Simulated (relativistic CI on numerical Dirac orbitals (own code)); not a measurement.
# One change at a time: Es⁸⁹⁺

Base calculation: Dirac-Coulomb-Breit CI, KLI orbitals optimised for each configuration, a model potential for QED, unscaled Slater integrals.

CI space (outside the closed core 1s2): 2s²2p⁶, 2s²2p⁵3s, 2s²2p⁵3p, 2s²2p⁵3d, 2s2p⁶3s, 2s2p⁶3p, 2s2p⁶3d, 2s²2p⁵4s, 2s²2p⁵4p, 2s²2p⁵4d, 2s²2p⁵4f, 2s²2p⁴3s², 2s²2p⁴3s3p, 2s²2p⁴3s3d, 2s²2p⁴3p², 2s²2p⁴3p3d. Levels of other configurations are missing.

Variants: (1) Breit term removed; (2) one mean potential for all configurations. Shifts of the energy above 2s²2p⁶ ¹S0, in eV, for the lowest level and the first level of each name with at least 55 % of one term (blank where a level changes its place among those of its configuration and J or its character, or is not in the variant):

```
        Level     Base    Δ(1)  Δ(2)
   2s²2p⁶ ¹S0      0.0     0.0   0.0
2s²2p⁵3s ³P°2  14754.1   +46.8  -4.1
2s²2p⁵3s ¹P°1  14767.5   +45.7  -4.1
 2s²2p⁵3p ³D3  16587.3   +51.5  -3.9
 2s²2p⁵3p ¹P1  16589.0   +49.6  -3.9
 2s²2p⁵3p ³P2  16608.3   +46.5  -3.9
 2s²2p⁵3p ¹S0  16696.8   +41.6  -2.4
2s²2p⁵3d ³P°0  16819.4   +41.3  -4.4
2s²2p⁵3d ³P°1  16832.4   +49.6  -4.4
2s²2p⁵3d ³F°4  17152.9   +62.0  -4.3
2s²2p⁵3d ³D°3  17179.1   +57.0  -4.3
2s²2p⁵3d ¹P°1  17217.4   +59.9  -4.3
2s²2p⁵3s ³P°0  20411.6  +103.3  -3.5
2s²2p⁵3s ³P°1  20414.3  +107.5  -3.5
 2s²2p⁵3p ³D1  20641.2   +96.8  -3.4
 2s²2p⁵3p ³P0  20727.8   +87.4  -2.4
  2s2p⁶3s ³S1  21196.7   +54.0  -3.4
  2s2p⁶3s ¹S0  21259.2   +49.1  -2.7
 2s2p⁶3p ³P°1  21441.2   +42.9  -3.5
 2s2p⁶3p ³P°0  21445.1   +35.1  -3.5
2s²2p⁵4s ³P°2  21638.0   +56.7  -5.2
2s²2p⁵4s ¹P°1  21643.2   +56.0  -5.2
```

At this charge energies of transitions that change n are usually good to better than 1 %, and those within a shell (Δn = 0) to a few per cent.

Ionisation energy from the two ground configurations alone: base 29670.4 eV; Breit term removed 29735.1 eV. The NIST ASD value (theoretical) is 29700 eV.

LS names give the leading component of a level, which can be under half, so a name can repeat, a term be missing and a line seem to break the LS rules.

Run times: 3 timed runs behind this took 0.26 to 0.57 s of wall time each, on one thread (processor not recorded).
